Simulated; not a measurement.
Results of a calculation; reference values are marked as such.
Ag IV, 44 electrons, occupied as [Kr] 4d8. Code: a radial shooting solver on a logarithmic mesh with Libxc functionals. Model: Dirac Kohn-Sham, LDA (Slater exchange, Perdew-Wang correlation), spin-unpolarised, spherical densities, point nucleus; open shells are shared between the two j in proportion to 2j + 1; speed of light set to 411.108 atomic units (3 times the physical value, a model run).

Normalised radial functions P(r) = r R(r) (large component), r in bohr:

| r | 4p3/2 | 4d5/2 |
|---|---|---|
| 0.001641 | 0.0013 | 0.0000 |
| 0.001881 | 0.0017 | 0.0000 |
| 0.002172 | 0.0022 | 0.0000 |
| 0.002508 | 0.0029 | 0.0000 |
| 0.002897 | 0.0039 | 0.0000 |
| 0.003345 | 0.0051 | 0.0000 |
| 0.003864 | 0.0067 | 0.0001 |
| 0.004462 | 0.0088 | 0.0001 |
| 0.005112 | 0.0114 | 0.0001 |
| 0.005904 | 0.0149 | 0.0002 |
| 0.006818 | 0.0195 | 0.0003 |
| 0.007874 | 0.0253 | 0.0004 |
| 0.009094 | 0.0328 | 0.0007 |
| 0.0105 | 0.0423 | 0.0010 |
| 0.01213 | 0.0542 | 0.0015 |
| 0.0139 | 0.0682 | 0.0022 |
| 0.01605 | 0.0864 | 0.0033 |
| 0.01853 | 0.1085 | 0.0048 |
| 0.0214 | 0.1350 | 0.0071 |
| 0.02472 | 0.1661 | 0.0104 |
| 0.02855 | 0.2018 | 0.0152 |
| 0.03297 | 0.2414 | 0.0219 |
| 0.03777 | 0.2811 | 0.0307 |
| 0.04362 | 0.3234 | 0.0434 |
| 0.05038 | 0.3624 | 0.0606 |
| 0.05818 | 0.3932 | 0.0834 |
| 0.0672 | 0.4092 | 0.1130 |
| 0.0776 | 0.4031 | 0.1504 |
| 0.08962 | 0.3673 | 0.1960 |
| 0.1027 | 0.3004 | 0.2462 |
| 0.1186 | 0.1913 | 0.3053 |
| 0.1369 | 0.0448 | 0.3669 |
| 0.1582 | -0.1294 | 0.4252 |
| 0.1827 | -0.3128 | 0.4717 |
| 0.2109 | -0.4783 | 0.4962 |
| 0.2436 | -0.5935 | 0.4876 |
| 0.2791 | -0.6272 | 0.4400 |
| 0.3223 | -0.5605 | 0.3414 |
| 0.3723 | -0.3810 | 0.1919 |
| 0.4299 | -0.1023 | -0.0019 |
| 0.4965 | 0.2389 | -0.2254 |
| 0.5734 | 0.5884 | -0.4562 |
| 0.6622 | 0.8861 | -0.6679 |
| 0.7587 | 1.0739 | -0.8269 |
| 0.8762 | 1.1469 | -0.9328 |
| 1.012 | 1.0928 | -0.9658 |
| 1.169 | 0.9410 | -0.9295 |
| 1.35 | 0.7362 | -0.8373 |
| 1.559 | 0.5233 | -0.7077 |
| 1.8 | 0.3364 | -0.5605 |
| 2.062 | 0.2006 | -0.4216 |
| 2.382 | 0.1031 | -0.2890 |
| 2.751 | 0.0463 | -0.1812 |
| 3.177 | 0.0177 | -0.1025 |
| 3.669 | 0.0057 | -0.0515 |
| 4.237 | 0.0015 | -0.0225 |
| 4.893 | 0.0003 | -0.0084 |
| 5.606 | 0.0001 | -0.0028 |
| 6.474 | 0.0000 | -0.0007 |
| 7.477 | 0.0000 | -0.0001 |
| 8.635 | 0.0000 | 0.0000 |

4p3/2: eigenvalue -95.030 eV, 2 radial nodes at r = 0.142, 0.450 bohr, <r> = 0.998 bohr, 90 % of the charge inside 1.47 bohr. 4d5/2: eigenvalue -44.404 eV, 1 radial node at r = 0.429 bohr, <r> = 1.24 bohr, 90 % of the charge inside 1.93 bohr.

Run time: the calculation behind this took 0.13 s on one thread (processor not recorded).
